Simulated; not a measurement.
All-electron atom: Fm in [Rn] 5f12 7s2.

All-electron calculation, Dirac Kohn-Sham, LDA (Slater exchange, Perdew-Zunger correlation), spin-unpolarised, spherical densities, finite nucleus; open shells fill j = l - 1/2 first; Fermi nuclear charge, rms radius 5.89 fm (estimated from 0.836 A^(1/3) + 0.57 fm). Program: a radial shooting solver on a logarithmic mesh with Libxc functionals.

Energy parts (eV):
part                       energy
total                  -948707.71
kinetic                1220473.80
electron-nucleus      -2504321.64
Hartree                 349940.97
exchange-correlation    -14800.84

Orbitals (lengths in bohr, moments of r in powers of bohr; <r^-3> diverges for s and p1/2; r(90%) holds 90 % of the orbital's charge):
orbital  occ.  eigenvalue (eV)  <r^-3>       <r^4>      <r>  r(90%)
1s1/2       2        -142035.4       -   1.245e-07  0.01202  0.0225
2s1/2       2        -27407.77       -  0.00001612  0.04951  0.0789
2p1/2       2        -26556.11       -   8.915e-06  0.03952  0.0677
2p3/2       4        -20716.05   48030  0.00001969  0.05090  0.0828
3s1/2       2        -7095.712       -   0.0005724   0.1295   0.192
3p1/2       2        -6695.224       -   0.0004755   0.1209   0.184
3p3/2       4        -5320.641   12360   0.0008444   0.1412   0.212
3d3/2       4        -4685.962    2220   0.0005223   0.1211   0.188
3d5/2       6        -4421.595    1619   0.0006116   0.1270   0.196
4s1/2       2        -1889.565       -     0.01116   0.2794   0.400
4p1/2       2        -1702.350       -     0.01108   0.2761   0.401
4p3/2       4        -1328.957    3414     0.01844   0.3150   0.454
4d3/2       4        -1031.974   586.5     0.01840   0.3086   0.456
4d5/2       6        -965.6588   414.7     0.02104   0.3197   0.472
4f5/2       6        -573.8850   107.6     0.01956   0.3023   0.464
4f7/2       8        -555.4613   99.50     0.02083   0.3076   0.472
5s1/2       2        -433.4235       -      0.1812   0.5672   0.800
5p1/2       2        -355.6907       -      0.2085   0.5837   0.830
5p3/2       4        -258.3802   883.5      0.3534   0.6658   0.946
5d3/2       4        -144.3566   130.0      0.5455   0.7279    1.06
5d5/2       6        -129.9803   89.98      0.6374   0.7562    1.10
6s1/2       2         -59.6463       -       4.536    1.256    1.79
6p1/2       2         -36.5794       -       7.503    1.403    2.03
6p3/2       4         -21.9193   120.7       16.88    1.700    2.49
5f5/2       6          -6.0333   12.13       5.946    1.106    1.79
7s1/2       2          -4.2652       -       437.7    3.803    5.65
5f7/2       6          -4.0770   10.70       8.177    1.158    1.89
7p1/2       0          -1.4052       -        1780    5.253    8.00
6d3/2       0          -0.9756   4.148       720.5    3.643    6.21
7p3/2       0          -0.7630   5.333        4274    6.496    9.90
6d5/2       0          -0.5746   2.226        1380    4.213    7.25

The highest occupied level is 5f7/2 at -4.077 eV. Summed over all electrons, <r^2> = 87.18 bohr^2, which gives a Langevin (diamagnetic) susceptibility term of -69 x 10^-6 cm^3/mol. For comparison, the ionisation energy in NIST's Atomic Spectra Database is 6.5 eV (semi-empirical). In exact Kohn-Sham theory the highest level is minus the ionisation energy, but local and semilocal functionals leave it too shallow, through self-interaction and a potential that decays too fast; potentials with the right tail come closer.

Beside tabulated values, note that spin-unpolarised runs miss the spin-polarisation part of the exchange energy of open shells.

Run time: the run behind this took 0.24 s of wall time on one thread (processor not recorded).
